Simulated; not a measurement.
The numbers below are computed, except where a source is named.
Species: Mo V. Configuration: [Kr] 4d2. Code: a radial shooting solver on a logarithmic mesh with Libxc functionals. Model: Dirac Kohn-Sham, PBE, spin-unpolarised, spherical densities, finite nucleus; open shells fill j = l - 1/2 first; Fermi nuclear charge, rms radius 4.4091 fm.

Normalised radial functions P(r) = r R(r) (large component), r in bohr:

```
   r/bohr * 3p3/2, o 4d3/2, + 5s1/2 (the largest magnitude, 1.55, reaches the edge; | marks zero, & curves that meet)
 0.004819                             &+
 0.007364                             o&
  0.01116                             o &
  0.01692                             o +*
  0.02586                             o +   *
   0.0392                             &         *
  0.05942                            +|o            *
   0.0908                          +  | o             *
   0.1376                           + |    o  *
   0.2086                   *         | +    o
   0.3188  *                          |    + o
   0.4833   *                         + o
   0.7326                 *   o+      |
    1.119              o          + * |
    1.697                o            *       +
    2.572                       o     *            +
    3.931                            o*    +
    5.959                             &+
```

3p3/2: eigenvalue -422.17 eV, 1 radial node at r = 0.168 bohr, <r> = 0.434 bohr, 90 % of the charge inside 0.655 bohr. 4d3/2: eigenvalue -46.445 eV, 1 radial node at r = 0.521 bohr, <r> = 1.51 bohr, 90 % of the charge inside 2.31 bohr. 5s1/2 (empty): eigenvalue -36.579 eV, 4 radial nodes at r = 0.0445, 0.178, 0.495, 1.28 bohr, <r> = 2.52 bohr, 90 % of the charge inside 3.57 bohr.

The calculation behind this needed 0.11 s of wall time on one thread (processor not recorded).
